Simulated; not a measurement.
# Relative stability

The two ends of one reaction step of CH7ClOSi, closed shell (PBE0-D4/def2-TZVP).

A:

```
11
angstrom
Si -1.2524 0.5383 1.4135
O 1.2185 -0.5363 -0.0715
C 0.8890 -0.7316 -1.4295
H -2.4605 1.0219 2.1254
H -1.6540 -0.3416 0.2963
H -0.3365 -0.1236 2.3636
H 1.5511 0.3594 0.0311
Cl -0.3346 2.2278 0.6478
H 1.7706 -0.6742 -2.0782
H 0.4648 -1.7323 -1.5164
H 0.1440 -0.0079 -1.7818
```

B:

```
atom    x (Å)    y (Å)    z (Å)
 Si1  -1.1991  -0.3091   0.9165
  O2   0.1140   0.1808   0.0331
  C3   0.6234  -0.5801  -1.0483
  H4  -1.4109   0.7424   1.9339
  H5  -2.3839  -0.4467   0.0288
  H6  -0.9208  -1.6245   1.5510
  H7   1.0487   1.6523   0.2687
 Cl8   1.8280   2.6991   0.3216
  H9   1.4791  -0.0459  -1.4627
 H10   0.9528  -1.5677  -0.7107
 H11  -0.1314  -0.7006  -1.8316
```

Basis: def2-TZVPP; cores frozen in the correlated methods. B3LYP uses VWN-RPA correlation.

Q: Which structure is lower at CCSD(T), and by how much? (To be estimated.)

A: The calculation gives: B, by 0.066 eV (electronic energy, against the other). By their contacts, A is a complex of SiH₃Cl ([SiH3][Cl]) + CH₄O ([CH3][OH]) and B is a complex of CH₆OSi ([CH3][O][SiH3]) + HCl.

Q: Do the other methods give the same order? (Judge from chemistry; the calculation decides.)

A: The calculation gives: Not all: PBE-D4, PBE0-D4, wB97M-V give the other order.

| method | E(B) − E(A) (eV) |
| --- | --- |
| SPW92 | -0.100 |
| PBE-D4 | 0.005 |
| BLYP-D4 | -0.084 |
| r2SCAN-D4 | -0.020 |
| B97M-V | -0.011 |
| PBE0-D4 | 0.014 |
| B3LYP-D4 | -0.071 |
| r2SCAN0-D4 | -0.008 |
| BHLYP-D4 | -0.061 |
| CAM-B3LYP-D4 | -0.106 |
| wB97X-V | -0.011 |
| wB97M-V | 0.008 |
| B2PLYP | -0.081 |
| PBE-QIDH | -0.020 |
| RPA on PBE | -0.075 |
| HF | -0.035 |
| MP2 | -0.073 |
| CCSD | -0.062 |
| CCSD(T) | -0.066 |

The T1 diagnostic stays at or below 0.010.

Labels in which every atom is bracketed show which atoms are joined, not bond orders.

For scale, one of the runs: CCSD(T)/def2-TZVPP, 244 basis functions (an equivalent command: `dft run in.yaml --threads 4`). The run took 27 s on 4 CPU threads (shared host), with 4.7 GiB of host memory at its peak.
